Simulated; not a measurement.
Reactions of `C[Si](C)(O)[SiH3]`.

Calculated with an electronic-structure code (gas phase, PBE0-D4/def2-TZVP geometries, no zero-point term in ΔE). CCSD(T)/CBS adds triple-zeta CCSD(T) − MP2 to the extrapolated MP2 energy (def2 sets, frozen cores). This one scheme is used for every species. DFT in def2-TZVPP. def2 core potentials past Kr. For In, Se outer-core shells are correlated without core-valence functions, which leaves a few kJ/mol of doubt a bond. Scalar relativity is left out up to krypton. Each species was taken in one conformer, which may not be the lowest.

```csv
reaction,CCSD(T)/CBS(def2) (kJ/mol)
`C[Si](C)(O)[SiH3]` + `C=C(O)SS` → `C[Si](C)(O)O` + `C=C([SiH3])SS`,-184
`C[Si](C)(O)[SiH3]` + `FBS` → `C[Si](O)([SiH3])S` + `CBF`,-5
`C[Si](C)(O)[SiH3]` → `C[SiH2]C[SiH2]O`,-4
`C[Si](C)(O)[SiH3]` + H₂O → `C[Si](C)(O)O` + SiH₄,-119
`C[Si](C)(O)[SiH3]` → `C[SiH3]` + `C[Si]O`,?
`C[Si](C)(O)[SiH3]` + CH₄ → `C[Si](C)(C)O` + SiH₄,-7
`C[Si](C)(O)[SiH3]` → `CO[SiH2]C[SiH3]`,93
`C[Si](C)(O)[SiH3]` + H₂O → `C[Si](O)(O)[SiH3]` + CH₄,-105
`C[Si](C)(O)[SiH3]` + `[SeH][InH2]` → `C[Se][InH2]` + `C[SiH](O)[SiH3]`,?
`C[Si](C)(O)[SiH3]` → `CO[SiH](C)[SiH3]`,?
```

**Question.** Fill in the missing values. (An estimate is asked.)

**Answer.** The calculation gave: `C[Si](C)(O)[SiH3]` → `C[SiH3]` + `C[Si]O`: +183.3 kJ/mol; `C[Si](C)(O)[SiH3]` + `[SeH][InH2]` → `C[Se][InH2]` + `C[SiH](O)[SiH3]`: +60.8 kJ/mol; `C[Si](C)(O)[SiH3]` → `CO[SiH](C)[SiH3]`: +103.5 kJ/mol.

Largest T1 diagnostic: 0.014, for `C[Si]O`.

Wall-clock times of runs on species here (3 to 15 atoms): PBE0-D4/def2-TZVPP single point (20 runs), 0.2 to 14 s each on 2 to 4 threads, plus one NVIDIA H100 GPU for 5 of the runs; PBE0-D4/def2-TZVP vibrational analysis (12 runs), 0.8 s to 7.5 min each on 2 to 4 threads, plus one NVIDIA H100 GPU for one of the runs. They ran on various AMD EPYC and Arm Neoverse processors (where recorded). Some hosts and some GPUs were shared with other jobs. The program was a development build.
